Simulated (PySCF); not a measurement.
Al2(mu-OMe)2(F)4 (C2H6Al2F4O2), SMILES [F][Al]([F])[O]C.C[O][Al]([F])[F] (of the two monomers; the molecule is their bridged dimer), neutral, multiplicity 1.

The structure is a stationary point at B3LYP-D3(BJ)/def2-SVP. The isomer is the one that the SMILES or the coordinates give; other isomers of the formula were not compared. The values are those of a single conformer.

These are PySCF with TDDFT-PBE0/def2-SVP values and carry that method's errors.

Vertical excitations. Gas-phase values at a fixed geometry. State labels are in the subgroup C2h.

Estimate the UV-visible absorptions. (An estimate is asked for; the answer gives what the named calculation found.)


```json
[
 {"state": "S1", "symmetry": "Ag", "energy (eV)": "8.13", "λ (nm)": "152", "f": "0.000", "main pairs": "HOMO→LUMO 96 %"},
 {"state": "S2", "symmetry": "Bu", "energy (eV)": "8.40", "λ (nm)": "148", "f": "0.000", "main pairs": "HOMO−1→LUMO 93 %"},
 {"state": "S3", "symmetry": "Bg", "energy (eV)": "9.00", "λ (nm)": "138", "f": "0.000", "main pairs": "HOMO−2→LUMO 96 %"},
 {"state": "S4", "symmetry": "Bg", "energy (eV)": "9.19", "λ (nm)": "135", "f": "0.000", "main pairs": "HOMO−4→LUMO 90 %"},
 {"state": "S5", "symmetry": "Au", "energy (eV)": "9.23", "λ (nm)": "134", "f": "0.034", "main pairs": "HOMO−3→LUMO 91 %"},
 {"state": "S6", "symmetry": "Bu", "energy (eV)": "9.37", "λ (nm)": "132", "f": "0.022", "main pairs": "HOMO−5→LUMO 72 %, HOMO→LUMO+1 21 %"},
 {"state": "S7", "symmetry": "Ag", "energy (eV)": "9.41", "λ (nm)": "132", "f": "0.000", "main pairs": "HOMO−7→LUMO 90 %"},
 {"state": "S8", "symmetry": "Au", "energy (eV)": "9.42", "λ (nm)": "132", "f": "0.023", "main pairs": "HOMO−6→LUMO 84 %"},
 {"state": "S9", "symmetry": "Bu", "energy (eV)": "9.62", "λ (nm)": "129", "f": "0.031", "main pairs": "HOMO→LUMO+1 72 %, HOMO−5→LUMO 20 %"},
 {"state": "S10", "symmetry": "Au", "energy (eV)": "9.76", "λ (nm)": "127", "f": "0.017", "main pairs": "HOMO→LUMO+2 91 %"},
 {"state": "T1", "symmetry": "Ag", "energy (eV)": "7.87", "λ (nm)": "158", "f": "0", "main pairs": "HOMO→LUMO 91 %"},
 {"state": "T2", "symmetry": "Bu", "energy (eV)": "8.12", "λ (nm)": "153", "f": "0", "main pairs": "HOMO−1→LUMO 86 %"},
 {"state": "T3", "symmetry": "Bg", "energy (eV)": "8.75", "λ (nm)": "142", "f": "0", "main pairs": "HOMO−2→LUMO 91 %"},
 {"state": "T4", "symmetry": "Au", "energy (eV)": "8.92", "λ (nm)": "139", "f": "0", "main pairs": "HOMO−3→LUMO 87 %"}
]
```
Triplets are in the Tamm–Dancoff approximation, which puts them higher than full response would, so one can lie above its singlet here.
